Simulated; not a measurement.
A set of 12 reactions (ligand exchange), with CCSD(T)/CBS values in kJ/mol:

```json
{"reaction": "`[SH][Ga]([Cl])[Cl]` + NH₃ → `[NH2][Ga]([Cl])[Cl]` + H₂S", "ΔE": "45.3"}
{"reaction": "`[SiH3][SiH2][SiH2][SiH2][GeH3]` + `BS` → `BS[SiH2][SiH2][SiH3]` + `[SiH3][GeH3]`", "ΔE": "-35.7"}
{"reaction": "`CS[SiH](N)O` + H–F → `CS[SiH](O)F` + NH₃", "ΔE": "-87.2"}
{"reaction": "`O[SiH]1C=C1` + HCl → `Cl[SiH]1C=C1` + H₂O", "ΔE": "-1.3"}
{"reaction": "`[CH3][AlH][NH]C[SiH3]` + `C[SiH2]N` → `[CH3][AlH][NH][SiH2]C` + `NC[SiH3]`", "ΔE": "-12.0"}
{"reaction": "`OC(O)O[SiH3]` + `[OH][MgH]` → `[MgH][O][SiH3]` + `OC(O)O`", "ΔE": "-36.9"}
{"reaction": "`[OH][Al]([OH])[Br]` + `O[SiH3]` → `[OH][Al]([Br])[O][SiH3]` + H₂O", "ΔE": "-25.7"}
{"reaction": "`B[SiH2]C=O` + HCl → `O=C[SiH2]Cl` + BH₃", "ΔE": "-109.8"}
{"reaction": "`CB(Cl)CF` + `O[SiH3]` → `FCB(Cl)O[SiH3]` + CH₄", "ΔE": "-131.0"}
{"reaction": "`[NH2][Zr]([NH2])([NH2])[F]` + HI → `[NH2][Zr]([NH2])([F])[I]` + NH₃", "ΔE": "-105.4"}
{"reaction": "`FC([SiH3])[SiH2][SiH3]` + HBr → `[SiH3][SiH2]Br` + `FC[SiH3]`", "ΔE": "-105.0"}
{"reaction": "`[SiH3][SiH2][SiH2][GeH2][SiH2][GeH3]` + `NB(O)Cl` → `NB(Cl)O[SiH3]` + `[SiH3][SiH2][GeH2][SiH2][GeH3]`", "ΔE": "-70.6"}
```

Gas-phase electronic energies from the program, PBE0-D4/def2-TZVP geometries. CCSD(T)/CBS adds triple-zeta CCSD(T) − MP2 to the extrapolated MP2 energy (def2 sets, frozen cores). This one scheme is used for every species. DFT in def2-TZVPP. B3LYP here is the variant with VWN-RPA as its local correlation; programs differ in this. Elements past krypton have def2 core potentials. For Br, Ga, Ge, I, Mg, Zr outer-core shells are correlated without core-valence functions, which leaves a few kJ/mol of doubt a bond. Scalar relativity is left out up to krypton. One conformer a species, not always the lowest.

Q: Give the mean, mean absolute and largest difference (level minus CCSD(T)/CBS, kJ/mol) for: PBE-D4, PBE0-D4, B3LYP-D4, ωB97X-V, ωB97M-V, PBE0, B3LYP, HF/def2-TZVPP, MP2/def2-TZVPP, CCSD/def2-TZVPP, MP2/def2-QZVPP, HF/CBS(def2), MP2/CBS(def2), CCSD/CBS(def2). (Estimate.)

A: The calculation gave: 
```csv
level,mean,mean absolute,largest
PBE-D4,8.0,8.8,25.8
PBE0-D4,4.6,5.6,18.8
B3LYP-D4,1.8,3.4,5.9
ωB97X-V,1.5,2.3,5.0
ωB97M-V,0.8,2.7,5.2
PBE0,3.6,5.4,14.0
B3LYP,0.2,4.8,-10.8
HF/def2-TZVPP,-9.7,11.4,-33.7
MP2/def2-TZVPP,-1.9,3.1,-9.0
CCSD/def2-TZVPP,0.1,2.8,7.0
MP2/def2-QZVPP,-2.9,3.7,-11.2
HF/CBS(def2),-10.7,12.5,-36.8
MP2/CBS(def2),-3.1,4.5,-12.5
CCSD/CBS(def2),-1.0,1.7,-4.7
```

The largest T1 diagnostic in the set is 0.016, for `B[SiH2]C=O` (customary mark 0.02).

CCSD(T)/CBS is a level of theory with its own doubt, and the functionals carry their triple-zeta basis error, so these figures describe this set and don't rank the functionals.

Wall times of runs on species here (2 to 20 atoms): PBE-D4/def2-TZVPP single point (43 runs), 0.2 to 9 s each on 2 to 6 threads, plus one NVIDIA H100 GPU for 4 of the runs; CCSD(T)/def2-QZVPP single point (11 runs), 0.75 to 12 s each on 2 to 4 threads; MP2/def2-QZVPP single point (32 runs), 3.9 to 33 s each on 2 to 6 threads, plus one NVIDIA H100 GPU for 5 of the runs; PBE0-D4/def2-TZVP vibrational analysis (34 runs), 0.8 s to 5.1 min each on 2 to 4 threads. They ran on various AMD EPYC, Arm Neoverse and Intel Xeon processors (where recorded). Some hosts and some GPUs were shared, so the times are rough. The program was a development build.
